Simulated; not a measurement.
Consider the redistribution: `CB(Cl)B[SiH3]` + `BOB` → `BOB[SiH3]` + `BB(C)Cl`.

Program: an electronic-structure code. Geometries: PBE0-D4/def2-TZVP. ΔE: electronic, gas phase. CCSD(T)/CBS adds triple-zeta CCSD(T) − MP2 to the extrapolated MP2 energy (def2 sets, frozen cores). This one scheme is used for every species. One conformer a species, not always the lowest.

| species | CCSD(T)/CBS(def2) energy (Eh) |
| --- | --- |
| `CB(Cl)B[SiH3]` | -840.71553 |
| `BOB` | -127.21702 |
| `BOB[SiH3]` | -417.48760 |
| `BB(C)Cl` | -550.43734 |

Question: Work out ΔE.

Answer: ΔE = (-417.48760) + (-550.43734) − (-840.71553) − (-127.21702) = 0.00761 Eh = +0.21 eV.

Largest T1 diagnostic among the species: 0.013.

The D4 term adds +0.03 eV with B3LYP and +0.02 eV with PBE0; it sums over pairs of atoms, weighted by their polarisabilities, and B3LYP, whose exchange is more repulsive, gets the larger term. In def2-TZVPP, CCSD(T) changes the Hartree–Fock value by +0.05 eV (the triples alone add +0.01 eV) and MP2 changes it by +0.07 eV.

B3LYP here is the variant with VWN-RPA as its local correlation; programs differ in this.

Wall-clock times of runs on species here (7 to 12 atoms): PBE0-D4/def2-TZVPP single point (4 runs), 2.6 to 5.5 s each; PBE0-D4/def2-TZVP vibrational analysis (3 runs), 24 s to 2.2 min each. They ran on 2 to 4 threads of various Arm Neoverse and Intel Xeon processors. The hosts were shared with other jobs. The program was a development build.
